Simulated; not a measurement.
A further run on Cu(py)(OtBu) (C₉H₁₄CuNO).

```yaml
crystal:
  periodic: [false, false, false]
  atoms:
    - {symbol: Cu, position_ang: [0.288040, 0.641162, 0.067528]}
    - {symbol: N, position_ang: [0.432013, 0.618306, 1.925063]}
    - {symbol: C, position_ang: [0.039237, -0.467996, 2.648651]}
    - {symbol: C, position_ang: [0.135608, -0.519729, 4.040205]}
    - {symbol: C, position_ang: [0.655885, 0.584725, 4.735310]}
    - {symbol: C, position_ang: [1.062233, 1.706414, 3.992742]}
    - {symbol: C, position_ang: [0.937174, 1.688407, 2.602733]}
    - {symbol: H, position_ang: [-0.364516, -1.314050, 2.071446]}
    - {symbol: H, position_ang: [-0.198635, -1.424633, 4.569948]}
    - {symbol: H, position_ang: [0.743609, 0.570739, 5.831649]}
    - {symbol: H, position_ang: [1.477124, 2.599494, 4.483435]}
    - {symbol: H, position_ang: [1.245064, 2.549960, 1.990327]}
    - {symbol: O, position_ang: [0.210004, 0.787278, -1.714220]}
    - {symbol: C, position_ang: [-0.312118, -0.230442, -2.531773]}
    - {symbol: C, position_ang: [-1.807173, -0.454031, -2.217467]}
    - {symbol: C, position_ang: [-0.150557, 0.237067, -3.993189]}
    - {symbol: C, position_ang: [0.464549, -1.547651, -2.317801]}
    - {symbol: H, position_ang: [-2.279641, -1.206940, -2.884010]}
    - {symbol: H, position_ang: [-1.919251, -0.799817, -1.165996]}
    - {symbol: H, position_ang: [-2.357567, 0.503774, -2.318698]}
    - {symbol: H, position_ang: [-0.691073, 1.194209, -4.140310]}
    - {symbol: H, position_ang: [-0.540134, -0.506307, -4.719146]}
    - {symbol: H, position_ang: [0.921846, 0.417968, -4.210460]}
    - {symbol: H, position_ang: [0.337956, -1.888121, -1.265864]}
    - {symbol: H, position_ang: [1.546996, -1.376127, -2.489900]}
    - {symbol: H, position_ang: [0.123335, -2.363660, -2.990202]}
basis:
  gaussian: {orbitals: def2-TZVP, fitting: {mean_field: def2-universal-jkfit}}
hamiltonian: {xc: {name: PBE0}}
scf: {lower_state_search: light}
output: {forces: true}
```

```sh
$ dft run in.yaml --threads 2 --pin off --events-out ev --progress --plain --max-ram 32768MiB --backend cuda --devices 0, --max-vram 18GiB
```

Output, abridged:

```
Functional definition: PBE0
1345 factors; integrals over basis functions are off by at most 8.7e-1 eV
mean field evaluation 1: about -57700.9947 eV, gradient 1.1e2 eV
mean field evaluation 2: about -57515.6953 eV, gradient 4.0e2 eV
mean field evaluation 4: about -57721.8926 eV, gradient 3.6e1 eV
mean field evaluation 8: about -57722.9581 eV, gradient 9.1e-1 eV
mean field evaluation 16: about -57722.9560 eV, gradient 7.9e-4 eV
mean field -57722.95604263 eV, -2121.2795085416 hartree, gradient 2.2e-5 eV, S^2 0.000000; 0 other end points of the search recorded, 0 dependent functions left out
reference -57722.95609653 eV, -2121.2795105227 hartree; 56, 56 occupied and 414, 414 virtual orbitals, 1345 factors
Total energy: -57722.95609653 eV, -2121.2795105227 hartree
Atom 0 at     0.288040     0.641162     0.067528 Å, force     0.005618     0.057197    -0.219441 eV/Å
Atom 1 at     0.432013     0.618306     1.925063 Å, force     0.104160    -0.012963     1.270063 eV/Å
Atom 2 at     0.039237    -0.467996     2.648651 Å, force     0.195557     0.491717    -0.060109 eV/Å
Atom 3 at     0.135608    -0.519729     4.040205 Å, force     0.086848     0.220182     0.010858 eV/Å
Atom 4 at     0.655885     0.584725     4.735310 Å, force    -0.028186     0.009286    -0.468463 eV/Å
Atom 5 at     1.062233     1.706414     3.992742 Å, force    -0.093099    -0.226260     0.021806 eV/Å
Atom 6 at     0.937174     1.688407     2.602733 Å, force    -0.216102    -0.498667    -0.037943 eV/Å
Atom 7 at    -0.364516    -1.314050     2.071446 Å, force     0.238631     0.498970     0.313114 eV/Å
Atom 8 at    -0.198635    -1.424633     4.569948 Å, force     0.192591     0.512734    -0.286655 eV/Å
Atom 9 at     0.743609     0.570739     5.831649 Å, force    -0.046713     0.012277    -0.576760 eV/Å
Atom 10 at     1.477124     2.599494     4.483435 Å, force    -0.230856    -0.501397    -0.254287 eV/Å
Atom 11 at     1.245064     2.549960     1.990327 Å, force    -0.185084    -0.513173     0.329647 eV/Å
Atom 12 at     0.210004     0.787278    -1.714220 Å, force    -0.207767    -0.434090    -0.294316 eV/Å
Atom 13 at    -0.312118    -0.230442    -2.531773 Å, force     0.068553     0.162229     0.061532 eV/Å
Atom 14 at    -1.807173    -0.454031    -2.217467 Å, force    -0.152968     0.003581     0.041955 eV/Å
Atom 15 at    -0.150557     0.237067    -3.993189 Å, force     0.030806     0.079585    -0.127211 eV/Å
Atom 16 at     0.464549    -1.547651    -2.317801 Å, force     0.103886    -0.116680     0.034075 eV/Å
Atom 17 at    -2.279641    -1.206940    -2.884010 Å, force     0.241481     0.343042     0.305054 eV/Å
Atom 18 at    -1.919251    -0.799817    -1.165996 Å, force     0.048027     0.152879    -0.508467 eV/Å
Atom 19 at    -2.357567     0.503774    -2.318698 Å, force     0.278844    -0.465068     0.034580 eV/Å
Atom 20 at    -0.691073     1.194209    -4.140310 Å, force     0.249211    -0.471213     0.082960 eV/Å
Atom 21 at    -0.540134    -0.506307    -4.719146 Å, force     0.173348     0.328236     0.343986 eV/Å
Atom 22 at     0.921846     0.417968    -4.210460 Å, force    -0.516578    -0.102921     0.115080 eV/Å
Atom 23 at     0.337956    -1.888121    -1.265864 Å, force     0.053325     0.149904    -0.509407 eV/Å
Atom 24 at     1.546996    -1.376127    -2.489900 Å, force    -0.532648    -0.074042     0.069838 eV/Å
Atom 25 at     0.123335    -2.363660    -2.990202 Å, force     0.139113     0.394655     0.308513 eV/Å
Dipole moment:     0.129892    -0.054956     1.841471 e Å
```

Hardware: 2 threads of AMD EPYC 7R13 on a shared host and a share (18 GiB) of an NVIDIA H100 80GB HBM3. Wall time 15 s, peak host memory 1 GiB.

The restricted singlet is unstable towards broken spin symmetry in Hartree–Fock (as tested in another run); at RKS PBE0/def2-TZVP this wasn't settled.
